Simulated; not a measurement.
Consider the redistribution: `BC[SiH3]` + `C[AsH][AlH2]` → `[BH2][AlH2]` + `C[AsH]C[SiH3]`.

Isolated molecules relaxed with PBE0-D4/def2-TZVP; ΔE leaves out vibrations. CCSD(T)/CBS is the MP2 limit (def2-TZVPP, def2-QZVPP) plus CCSD(T) − MP2 in def2-TZVPP, frozen cores. This one scheme is used for every species. Functionals use def2-TZVPP. For As outer-core shells are correlated without core-valence functions, which leaves a few kJ/mol of doubt a bond. Scalar relativity is left out up to krypton. Each species was taken in one conformer, which may not be the lowest.

| species | PBE-QIDH energy (Eh) |
| --- | --- |
| `BC[SiH3]` | -356.35906 |
| `C[AsH][AlH2]` | -2519.17663 |
| `[BH2][AlH2]` | -269.36907 |
| `C[AsH]C[SiH3]` | -2606.11571 |

Task: Work out ΔE.

Result: ΔE = (-269.36907) + (-2606.11571) − (-356.35906) − (-2519.17663) = 0.05091 Eh = +1.39 eV. CCSD(T)/CBS gives +1.32 eV.

Task: What do rigid-rotor, harmonic-oscillator terms from PBE0-D4/def2-TZVP frequencies (298.15 K, 1 bar) make of the CCSD(T)/CBS value? (An estimate is asked.)

Result: the program gave: ΔZPE = -0.04 eV, ΔH = +1.28 eV, ΔS = -10 J/(mol·K), ΔG = +1.31 eV. Modes under 50 cm⁻¹ make the entropy rough.

Largest T1 diagnostic among the species: 0.011.

The D4 term adds −0.03 eV with B3LYP and −0.02 eV with PBE0; it sums over pairs of atoms, weighted by their polarisabilities, and B3LYP, whose exchange is more repulsive, gets the larger term. Leaving LDA and LC-ωPBE aside and taking each functional with its dispersion term where it has one, the values, not all of them listed here, spread over 0.13 eV, from ωB97X-V to r2SCAN0-D4. LDA lies +0.07 eV from PBE without D4.

B3LYP here is the variant with VWN-RPA as its local correlation; programs differ in this.

Wall times of runs on species here (6 to 13 atoms): LC-wPBE/def2-TZVPP single point (4 runs), 0.75 to 4.4 s each on 2 to 4 threads; wB97X-V/def2-TZVPP single point (4 runs), 2 to 11 s each on 2 to 4 threads; MP2/def2-QZVPP single point (3 runs), 15 to 28 s each on 2 to 4 threads; CCSD(T)/def2-QZVPP single point, 3.7 min on 2 threads. They ran on various AMD EPYC, Arm Neoverse and Intel Xeon processors (where recorded). Some hosts were shared, so the times are rough. The program was a development build.
